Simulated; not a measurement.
Two isomers of C4H6BCl: A = `C=C1BCC1Cl`, B = `C#CB(C)CCl`.

Calculated with an electronic-structure code (gas phase, PBE0-D4/def2-TZVP geometries, no zero-point term in ΔE). CCSD(T)/CBS adds triple-zeta CCSD(T) − MP2 to the extrapolated MP2 energy (def2 sets, frozen cores). DFT in def2-TZVPP. B3LYP here is the variant with VWN-RPA as its local correlation; programs differ in this. Each species was taken in one conformer, which may not be the lowest.

Task: Which isomer does CCSD(T)/CBS put lower? Give the gap. (Best estimate.)

Result: Computed: B, by 10.3 kcal/mol.

Task: Give E(B) − E(A) in kcal/mol with B3LYP, ωB97M-V, PBE-D4, CCSD(T)/def2-TZVPP, r2SCAN-D4, CCSD/def2-TZVPP, B2PLYP. (An estimate is asked.)

Result: Computed: B3LYP -11.3, ωB97M-V -8.7, PBE-D4 -5.7, CCSD(T)/def2-TZVPP -10.6, r2SCAN-D4 -8.2, CCSD/def2-TZVPP -10.9, B2PLYP -11.9. None reverses the order clearly.

Largest T1 diagnostic: 0.012.

The D4 term adds +1.0 kcal/mol with B3LYP and +0.5 kcal/mol with PBE0; it sums over pairs of atoms, weighted by their polarisabilities, and B3LYP, whose exchange is more repulsive, gets the larger term. In def2-TZVPP, CCSD(T) changes the Hartree–Fock value by +2.4 kcal/mol (the triples alone add +0.3 kcal/mol) and MP2 changes it by +1.8 kcal/mol.

Wall-clock times of runs on species here (12 atoms): PBE-D4/def2-TZVPP single point (2 runs), 2.7 to 3.2 s each; CCSD(T)/def2-TZVPP single point (2 runs), 3.5 to 4.9 min each. They ran on 4 threads of Arm Neoverse V1 or Arm Neoverse V2. The hosts were shared with other jobs. The program was a development build.
